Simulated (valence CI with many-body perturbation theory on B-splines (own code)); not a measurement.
## Energy levels of Fm LXX

Computed by configuration interaction combined with many-body perturbation theory (CI+MBPT): three valence electrons over a frozen Dirac-Fock core [Ar] 3d10, a basis of 11 s, 11 p, 10 d, 8 f, 5 g, 2 h functions for each j, with the one-electron correlation potential Σ1 (screened to all orders), the two-electron term Σ2, the three-electron term Σ3, Breit, model QED; selected single and double excitations, second order for the rest, scaled by the run's own slope (own B-spline code, finite nucleus).

No measured spectrum was set against this ion. As an estimate, large intervals hold to a few tenths of a per cent, small ones and those within an open d or f shell to about a per cent.

Levels 136 to 180 of 181, with energies above the lowest level, (4s^2 4p1/2) J=1/2. "Leading %" is the weight of the configuration and term that name the level; weights of strongly mixed levels are sums over their largest components and can fall short. In the jj column 3d3/2^4 stands for four electrons in 3d with j = 3/2. Lifetimes count E1, E2, E3, M1 and M2 decay at the calculated energies, and are blank where another channel may lead or the interval is too uncertain; long ones can be off by a factor of two.

```csv
No.,Configuration,Term,J,E (Ry),Leading %,Lifetime,Leading jj
136,4p4d²,²G°,9/2,150.59,34,393 fs,4p1/2 4d5/2^2 (90 %)
137,4s4d4f,²P°,3/2,150.69,31,86.3 fs,4s 4d3/2 4f5/2 (94 %)
138,4p4d²,²P°,3/2,150.76,28,360 fs,4p1/2 4d5/2^2 (93 %)
139,4s4d4f,⁴D°,1/2,150.83,52,77.7 fs,4s 4d3/2 4f5/2 (95 %)
140,4p4d²,²F°,5/2,150.83,38,398 fs,4p1/2 4d5/2^2 (94 %)
141,4s4d4f,⁴F°,7/2,151.39,33,105 fs,4s 4d3/2 4f7/2 (92 %)
142,4s4d4f,⁴G°,9/2,151.39,30,96.5 fs,4s 4d3/2 4f7/2 (96 %)
143,4p4d²,²P°,1/2,151.75,69,417 fs,4p1/2 4d5/2^2 (97 %)
144,4s4d4f,⁴P°,5/2,151.78,34,102 fs,4s 4d3/2 4f7/2 (97 %)
145,4s4d4f,⁴H°,11/2,152.00,57,98.1 fs,4s 4d3/2 4f7/2 (91 %)
146,4s4d4f,²G°,7/2,152.14,30,83.6 fs,4s 4d3/2 4f7/2 (93 %)
147,4s4d4f,²H°,9/2,152.30,60,102 fs,4s 4d3/2 4f7/2 (91 %)
148,4s4d4f,²F°,5/2,152.60,35,81.7 fs,4s 4d3/2 4f7/2 (93 %)
149,4s4d4f,²P°,3/2,152.95,41,80.2 fs,4s 4d3/2 4f7/2 (90 %)
150,4p²4d,²D,3/2,154.31,31,42.6 fs,4p3/2^2 4d3/2 (99 %)
151,4p²4d,⁴P,1/2,154.78,50,42.7 fs,4p3/2^2 4d3/2 (98 %)
152,4p²4d,⁴D,5/2,154.79,27,42.7 fs,4p3/2^2 4d3/2 (97 %)
153,4p²4d,²F,7/2,155.03,42,42.2 fs,4p3/2^2 4d3/2 (98 %)
154,4s²5s,²S,1/2,155.57,99,17.1 fs,4s^2 5s (99 %)
155,4p²4d,²D,3/2,155.93,70,43.5 fs,4p3/2^2 4d3/2 (98 %)
156,4s4d4f,⁴G°,9/2,156.35,53,457 fs,4s 4d5/2 4f5/2 (97 %)
157,4s4d4f,⁴G°,7/2,156.40,32,419 fs,4s 4d5/2 4f5/2 (98 %)
158,4s4d4f,⁴D°,5/2,156.53,42,414 fs,4s 4d5/2 4f5/2 (98 %)
159,4s4d4f,⁴D°,3/2,156.81,46,402 fs,4s 4d5/2 4f5/2 (98 %)
160,4s4d4f,²H°,11/2,157.02,42,428 fs,4s 4d5/2 4f5/2 (86 %)
161,4s4d4f,⁴P°,1/2,157.06,81,424 fs,4s 4d5/2 4f5/2 (99 %)
162,4s4d4f,²G°,7/2,157.20,64,379 fs,4s 4d5/2 4f5/2 (90 %)
163,4s4d4f,²F°,5/2,157.51,56,407 fs,4s 4d5/2 4f5/2 (96 %)
164,4s4d4f,²D°,3/2,157.71,53,403 fs,4s 4d5/2 4f5/2 (88 %)
165,4s4d4f,⁴H°,13/2,157.79,100,886 fs,4s 4d5/2 4f7/2 (100 %)
166,4s4d4f,²H°,9/2,157.94,66,371 fs,4s 4d5/2 4f5/2 (90 %)
167,4s4d4f,⁴F°,9/2,158.15,62,589 fs,4s 4d5/2 4f7/2 (97 %)
168,4s4d4f,²P°,1/2,158.17,73,378 fs,4s 4d5/2 4f5/2 (96 %)
169,4s4d4f,²F°,7/2,158.88,61,582 fs,4s 4d5/2 4f7/2 (93 %)
170,4s4d4f,²H°,11/2,158.95,80,743 fs,4s 4d5/2 4f7/2 (94 %)
171,4s4d4f,²D°,5/2,159.13,44,526 fs,4s 4d5/2 4f7/2 (98 %)
172,4s4d4f,⁴G°,11/2,159.49,51,453 fs,4s 4d5/2 4f7/2 (92 %)
173,4s4d4f,²D°,3/2,159.53,48,503 fs,4s 4d5/2 4f7/2 (88 %)
174,4s4d4f,²F°,7/2,159.68,56,469 fs,4s 4d5/2 4f7/2 (98 %)
175,4p4d4f,⁴I,9/2,160.00,59,5.61 ps,4p1/2 4d3/2 4f5/2 (100 %)
176,4s4d4f,²D°,5/2,160.28,50,441 fs,4s 4d5/2 4f7/2 (96 %)
177,4s4d4f,²G°,9/2,160.49,58,423 fs,4s 4d5/2 4f7/2 (93 %)
178,4s4d4f,²P°,1/2,160.59,82,487 fs,4s 4d5/2 4f7/2 (97 %)
179,4s4d4f,²P°,3/2,160.75,72,450 fs,4s 4d5/2 4f7/2 (97 %)
180,4p²4d,²F,7/2,160.77,51,69.7 fs,4p3/2^2 4d5/2 (99 %)
```

Where two levels of one J and parity lie close, their mixing, g and order are uncertain.

Cost: the calculation behind this took 2.3 min of wall time on one thread of Intel Xeon Platinum 8259CL (Skylake/Cascade Lake). The host was shared, so the time is rough.
